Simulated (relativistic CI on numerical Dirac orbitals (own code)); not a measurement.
## Po⁷¹⁺: what numerical and physical settings do to a radial Dirac CI calculation

Reference input:

```
atom Po  Z=84  charge=71  electrons=13
nucleus A=209  rms_radius_fm=5.5628
hamiltonian dirac-coulomb  breit=on  qed=on  c_scale=1
orbitals kli  potential=per-configuration
slater_scale 1
correlation none
mixing on
grid step=0.0125 r_max=2
scf mixing=0.4 start=green max_iterations=150 tolerance=2e-08 node_fill=0.05
configurations
  [Ne] 3s2 3p
  [Ne] 3s2 3d
end
```

Computed lowest total energy -15733.30907 Ha, first excitation 5433731.4 cm⁻¹, 16 SCF steps. The list lacks 3s 3p2, whose lowest level lies far below this first excitation, so the figure holds for these two configurations only. Runs with settings changed; * marks those that are bad on purpose:

```
                                         Changed    Outcome  Lowest level   ΔE (Ha)  First excitation (cm⁻¹)  SCF steps                                                     Message
                                Slater scale 0.6  converged    3p 2P°_1/2         0                5433731.4         16                                                            
                                 SCF mixing 0.05  converged    3p 2P°_1/2  5.95e-10                5433731.4         20                                                            
Slater scale 0.5, QED terms off, SCF mixing 0.05  converged    3p 2P°_1/2     -18.3                5430214.6         20                                                            
                              iteration limit 20  converged    3p 2P°_1/2         0                5433731.4         16                                                            
                                     charge 73 *    refused                                                           0  configuration [Ne] 3s2 3p has 13 electrons, the ion has 11
               node fill of the KLI weights 50 *  converged    3p 2P°_1/2   -0.0385                5441023.7         16
```
